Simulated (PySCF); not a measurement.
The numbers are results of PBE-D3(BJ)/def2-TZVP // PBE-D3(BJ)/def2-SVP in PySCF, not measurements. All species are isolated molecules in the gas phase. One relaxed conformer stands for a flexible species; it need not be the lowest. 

Reference species: [Au(H2O)(CH3)] (neutral, multiplicity 1).

```
Quantity                                                         Value
------------------------------------------------------------  --------
HOMO                                                          -5.55 eV
mean distance from the central atom to its bonded neighbours   2.147 Å
```

Changed species: [Au(CNH)(OH)] (L = CNH, X = OH; the reference has L = H2O, X = CH3).

Question: Give the shifts of the HOMO and mean distance from the central atom to its bonded neighbours.

Answer: the HOMO falls by 0.05 eV, to -5.60 eV; the mean distance from the central atom to its bonded neighbours falls by 0.221 Å, to 1.926 Å.
